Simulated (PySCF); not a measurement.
F₆In₂, singlet, geometry from GFN2-xTB (such geometries of metal compounds can be far from the true shape) (core potentials on In). Base run: PySCF with B3LYP/def2-SVP.

Here is a job for PySCF.
```python
from pyscf import gto, scf, dft

mol = gto.M(
    atom='''
In    1.740992   -0.014580   -0.010754
In   -1.740992    0.014580    0.010754
F     0.011009    1.318108   -0.004677
F     2.571538    0.704504    1.597160
F     2.539455   -0.747304   -1.628729
F    -0.011009   -1.318108    0.004677
F    -2.551486   -0.693206    1.633841
F    -2.559506    0.736007   -1.602272
''',
    basis='def2-svp',
    ecp={'In': 'def2-svp'},
    charge=0,
    spin=0,
    verbose=4,
)

mf = dft.RKS(mol)
mf.xc = 'b3lyp'
mf.kernel()
mf.analyze()
```

Each row names what was changed in the base input (with any setting that the change needs).

```json
[
 {"change": "base", "ΔE vs base (mEh)": "0.000", "outcome": "converged"},
 {"change": "auxbasis = def2-tzvp-ri", "ΔE vs base (mEh)": "-", "outcome": "input refused"},
 {"change": "exchange = seminumerical (SGX) (with mf = sgx.sgx_fit(mf, auxbasis='def2-universal-jfit'); with mf.with_df.dfj = True)", "ΔE vs base (mEh)": "-0.712", "outcome": "converged"},
 {"change": "auxbasis = cc-pvdz-jkfit", "ΔE vs base (mEh)": "-", "outcome": "input refused"},
 {"change": "auxbasis = def2-universal-jfit", "ΔE vs base (mEh)": "___", "outcome": "converged"},
 {"change": "only_dfj = on; auxbasis = def2-universal-jfit", "ΔE vs base (mEh)": "-0.741", "outcome": "converged"},
 {"change": "auxbasis = cc-pvtz-ri", "ΔE vs base (mEh)": "-", "outcome": "input refused"},
 {"change": "auxbasis = cc-pvqz-jkfit", "ΔE vs base (mEh)": "-", "outcome": "input refused"},
 {"change": "auxbasis = default (with mf = mf.density_fit())", "ΔE vs base (mEh)": "-0.022", "outcome": "converged"},
 {"change": "auxbasis = cc-pvtz-jkfit", "ΔE vs base (mEh)": "-", "outcome": "input refused"}
]
```

Task: What belongs in the gaps?

Result: 
- auxbasis = def2-universal-jfit, ΔE vs base (mEh): 1009.1

A fitting set is made for a task (jfit for Coulomb, jkfit for Coulomb and exchange, ri for correlation) and for a family of orbital bases.

- auxbasis = def2-tzvp-ri: ended with `pyscf.lib.exceptions.BasisNotFoundError: Basis set not found for In in def2-tzvp-ri`
- auxbasis = cc-pvdz-jkfit: ended with `pyscf.lib.exceptions.BasisNotFoundError: Basis set not found for In in cc-pvdz-jkfit`
- auxbasis = cc-pvtz-ri: ended with `pyscf.lib.exceptions.BasisNotFoundError: Basis set not found for In in cc-pvtz-ri`
